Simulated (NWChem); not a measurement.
System: CH₃NO₂Si; SMILES O[Si@H]1N=CO1

NWChem printed, in part:

```
             Northwest Computational Chemistry Package (NWChem) 7.3.0
             --------------------------------------------------------

 C1  symmetry detected

                             Geometry "geometry" -> ""
                             -------------------------

 Output coordinates in angstroms (scale by  1.889725989 to convert to a.u.)

  No.       Tag          Charge          X              Y              Z
 ---- ---------------- ---------- -------------- -------------- --------------
    1 O                    8.0000    -0.01620743    -1.85758293    -0.40908523
    2 Si                  14.0000     0.04957859    -0.45070482     0.42291701
    3 N                    7.0000     1.13911341     0.85373890    -0.07895415
    4 C                    6.0000     0.04359413     1.49711959    -0.26606320
    5 O                    8.0000    -1.10034781     0.78730723    -0.05304230
    6 H                    1.0000     0.13051837    -1.83619056    -1.36033055
    7 H                    1.0000    -0.04982435    -0.80137562     1.85069769
    8 H                    1.0000    -0.07771102     2.55074935    -0.56512688

 Effective nuclear repulsion energy (a.u.)     231.3044655468

                                 NWChem DFT Module
                                 -----------------

 Summary of "ao basis" -> "ao basis" (spherical)
 ------------------------------------------------------------------------------
       Tag                 Description            Shells   Functions and Types
 ---------------- ------------------------------  ------  ---------------------
 O                          6-31+g*                  8       18   4s3p1d
 Si                         6-31+g*                 10       22   5s4p1d
 N                          6-31+g*                  8       18   4s3p1d
 C                          6-31+g*                  8       18   4s3p1d
 H                          6-31+g*                  2        2   2s

            General Information
            -------------------
          SCF calculation type: DFT
          Wavefunction type:  closed shell.
          No. of atoms     :     8
          No. of electrons :    46
           Alpha electrons :    23
            Beta electrons :    23
          Charge           :     0
          Spin multiplicity:     1
          Use of symmetry is: off; symmetry adaption is: off
          Maximum number of iterations: 150
          AO basis - number of functions:   100
                     number of shells:    48
          Convergence on energy requested:  1.00D-06
          Convergence on density requested:  1.00D-05
          Convergence on gradient requested:  5.00D-04

              XC Information
              --------------
                         B3LYP Method XC Potential
                     Hartree-Fock (Exact) Exchange  0.200
                        Slater Exchange Functional  0.800 local
                    Becke 1988 Exchange Functional  0.720 non-local
              Lee-Yang-Parr Correlation Functional  0.810
                  VWN I RPA Correlation Functional  0.190 local

             Grid Information
             ----------------
          Grid used for XC integration:  medium
          Radial quadrature: Mura-Knowles
          Angular quadrature: Lebedev.
          Tag              B.-S. Rad. Rad. Pts. Rad. Cut. Ang. Pts.
          ---              ---------- --------- --------- ---------
          O                   0.60       49          12.0       434
          Si                  1.10       88          11.0       590
          N                   0.65       49          11.0       434
          C                   0.70       49          12.0       434
          H                   0.35       45          12.0       434
          Grid pruning is: on
          Number of quadrature shells:   419
          Spatial weights used:  Erf1

      Superposition of Atomic Density Guess
      -------------------------------------

 Sum of atomic energies:        -531.78509286

      Non-variational initial energy
      ------------------------------

 Total energy =    -534.043106
 1-e energy   =   -1191.902084
 2-e energy   =     426.554512
 HOMO         =      -0.368133
 LUMO         =       0.002515

   convergence    iter        energy       DeltaE   RMS-Dens  Diis-err
 ---------------- ----- ----------------- --------- --------- ---------
 d= 0,ls=0.0,diis     1   -534.5207924267 -7.66D+02  2.24D-02  1.20D+00
 d= 0,ls=0.0,diis     2   -534.3792808806  1.42D-01  1.22D-02  2.72D+00
 d= 0,ls=0.0,diis     3   -534.6535347422 -2.74D-01  3.08D-03  6.00D-02
 d= 0,ls=0.0,diis     4   -534.6541636754 -6.29D-04  1.65D-03  6.13D-02
 d= 0,ls=0.0,diis     5   -534.6602854866 -6.12D-03  3.91D-04  1.18D-03
  Resetting Diis
 d= 0,ls=0.0,diis     6   -534.6604083094 -1.23D-04  9.45D-05  7.91D-05
 d= 0,ls=0.0,diis     7   -534.6604155373 -7.23D-06  6.71D-05  1.49D-05
 d= 0,ls=0.0,diis     8   -534.6604126047  2.93D-06  4.09D-05  4.58D-05
 d= 0,ls=0.0,diis     9   -534.6604170709 -4.47D-06  3.24D-06  1.16D-07
 d= 0,ls=0.0,diis    10   -534.6604170836 -1.27D-08  1.04D-06  1.34D-08

         Total DFT energy =     -534.660417083574
      One electron energy =    -1194.898994390738
           Coulomb energy =      480.581461971202
    Exchange-Corr. energy =      -51.647350210846
 Nuclear repulsion energy =      231.304465546807

 Numeric. integr. density =       45.999997140966

                       DFT Final Molecular Orbital Analysis
                       ------------------------------------

 Vector   21  Occ=2.000000D+00  E=-3.579700D-01
              MO Center= -1.1D-01,  1.9D-01,  1.8D-01, r^2= 3.6D+00
   Bfn.  Coefficient  Atom+Function         Bfn.  Coefficient  Atom+Function
  ----- ------------  ---------------      ----- ------------  ---------------
    80      0.285700  5 O  py                 4      0.229263  1 O  py
    98      0.217762  7 H  s                 44      0.216670  3 N  py
    26     -0.212242  2 Si py                62     -0.185940  4 C  py
    84      0.182800  5 O  py                79     -0.172514  5 O  px
    27      0.171149  2 Si pz                97      0.170674  7 H  s

 Vector   22  Occ=2.000000D+00  E=-2.976497D-01
              MO Center=  2.1D-01,  8.3D-01, -1.4D-01, r^2= 2.1D+00
   Bfn.  Coefficient  Atom+Function         Bfn.  Coefficient  Atom+Function
  ----- ------------  ---------------      ----- ------------  ---------------
    45      0.395063  3 N  pz                81     -0.377881  5 O  pz
    85     -0.276421  5 O  pz                49      0.268794  3 N  pz
    43     -0.173318  3 N  px                63      0.166303  4 C  pz
    80     -0.123893  5 O  py                79     -0.121263  5 O  px
    46     -0.120599  3 N  s                 67      0.106967  4 C  pz

 Vector   23  Occ=2.000000D+00  E=-2.869388D-01
              MO Center=  6.1D-01,  8.7D-01, -1.9D-02, r^2= 2.2D+00
   Bfn.  Coefficient  Atom+Function         Bfn.  Coefficient  Atom+Function
  ----- ------------  ---------------      ----- ------------  ---------------
    43      0.389155  3 N  px                79      0.287713  5 O  px
    44      0.284965  3 N  py                83      0.217165  5 O  px
    47      0.212042  3 N  px                46      0.210133  3 N  s
    48      0.162934  3 N  py                81     -0.159051  5 O  pz
    28     -0.151490  2 Si s                 25     -0.141317  2 Si px

 Vector   24  Occ=0.000000D+00  E=-3.425066D-02
              MO Center=  1.7D-01,  2.7D-01, -3.6D-01, r^2= 5.4D+00
   Bfn.  Coefficient  Atom+Function         Bfn.  Coefficient  Atom+Function
  ----- ------------  ---------------      ----- ------------  ---------------
    10      0.922587  1 O  s                 32     -0.927019  2 Si s
    28     -0.557424  2 Si s                 67     -0.452557  4 C  pz
    31      0.433387  2 Si pz                63     -0.420645  4 C  pz
    35      0.411290  2 Si pz                30      0.407156  2 Si py
    71     -0.381366  4 C  pz                68      0.372451  4 C  s

 Vector   25  Occ=0.000000D+00  E=-1.028330D-02
              MO Center=  2.8D-01, -6.2D-01, -8.9D-01, r^2= 8.0D+00
   Bfn.  Coefficient  Atom+Function         Bfn.  Coefficient  Atom+Function
  ----- ------------  ---------------      ----- ------------  ---------------
    32      1.715671  2 Si s                 68     -1.039533  4 C  s
    10     -0.901625  1 O  s                 35     -0.871481  2 Si pz
    28      0.815246  2 Si s                 96      0.442971  6 H  s
    50     -0.436106  3 N  s                 52      0.390026  3 N  py
    98     -0.339050  7 H  s                  6     -0.309982  1 O  s

 Vector   26  Occ=0.000000D+00  E=-7.229560D-04
              MO Center= -4.1D-01, -3.0D-01,  4.8D-01, r^2= 7.6D+00
   Bfn.  Coefficient  Atom+Function         Bfn.  Coefficient  Atom+Function
  ----- ------------  ---------------      ----- ------------  ---------------
    32      1.168574  2 Si s                 68     -1.154121  4 C  s
    29     -0.939515  2 Si px                86     -0.878491  5 O  s
    50      0.867579  3 N  s                 33     -0.669663  2 Si px
    34      0.500157  2 Si py                70      0.465137  4 C  py
    25     -0.363934  2 Si px                88      0.308441  5 O  py

     Multipole analysis of the density
     ---------------------------------

     L   x y z        total         alpha         beta         nuclear
     -   - - -        -----         -----         ----         -------
     0   0 0 0     -0.000000    -23.000000    -23.000000     46.000000

     1   1 0 0     -0.206634     -0.103317     -0.103317      0.000000
     1   0 1 0     -0.111374     -0.055687     -0.055687     -0.000000
     1   0 0 1     -0.322323     -0.161161     -0.161161     -0.000000

[...]
```

Level: B3LYP/6-31+G* (spherical d), vertical spin-unrestricted ions. Coordinates come from a PBE0/def2-SVP optimisation.

Write an input that gives this output.

One answer among several that fit: the input that was run:
```
start job
memory heap 200 mb stack 900 mb global 1100 mb
geometry units angstroms noautoz
  O     -0.031174    -1.857275    -0.436914
  Si     0.026113    -0.454945     0.403354
  N      1.124667     0.850033    -0.077006
  C      0.032938     1.496503    -0.275287
  O     -1.115060     0.787779    -0.081314
  H      0.128273    -1.831136    -1.385991
  H     -0.092986    -0.812968     1.827799
  H     -0.082410     2.551931    -0.570340
end
basis spherical
  O library 6-31+g*
  Si library 6-31+g*
  N library 6-31+g*
  C library 6-31+g*
  H library 6-31+g*
end
dft
  xc b3lyp
  iterations 150
  vectors input atomic output neutral.movecs
end
task dft energy
charge 1
dft
  odft
  mult 2
  vectors input atomic output cation.movecs
end
task dft energy
charge -1
dft
  odft
  mult 2
  vectors input atomic output anion.movecs
end
task dft energy
```
